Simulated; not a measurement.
Spin states of Ta(O)F3, started from a rough parent molecule geometry. Each multiplicity (1, 3) was relaxed separately from this start (or a copy with other small noise):

```xyz
5

Ta     0.0236    -0.0056     0.0004
O      1.0257     0.5306    -1.2592
F      1.0171    -0.9106     1.2392
F     -1.2926    -1.0789    -0.7483
F     -0.7738     1.4645     0.7679
```

Charge 0. Energies are electronic, without zero-point terms. Runs at multiplicity 5 are not shown (unconverged, doubtful or too high), so this orders the listed states alone. The multiplicity alone is fixed; the spatial state is the one that the search reached.

### Question
Which multiplicity is lowest with PBE/def2-TZVP with def2 ECPs (unrestricted), and by how much?

### Answer
Singlet < triplet. The singlet lies lowest; the triplet follows 98.8 kcal/mol above it.

```json
[
 {"state": "singlet", "ΔE (kcal/mol)": "0.0", "<S²>": "0.00", "point group": "C3v", "bonding": "same bonds, tetrahedral", "Hessian": "minimum"},
 {"state": "triplet", "ΔE (kcal/mol)": "98.8", "<S²>": "2.00", "point group": "Cs", "bonding": "same bonds, four-coordinate with largest angles of 149° and 140°", "Hessian": "minimum"}
]
```

- singlet: distances Ta1–O2 1.728 Å, Ta1–F3 1.883 Å, Ta1–F4 1.883 Å, Ta1–F5 1.883 Å; angles at Ta1 107, 107, 107, 112, 112, 112°.
- triplet: distances Ta1–O2 1.943 Å, Ta1–F3 1.883 Å, Ta1–F4 1.883 Å, Ta1–F5 1.888 Å; angles at Ta1 90, 90, 100, 100, 140, 149°.

Spin–orbit coupling is left out, which matters for heavy atoms.
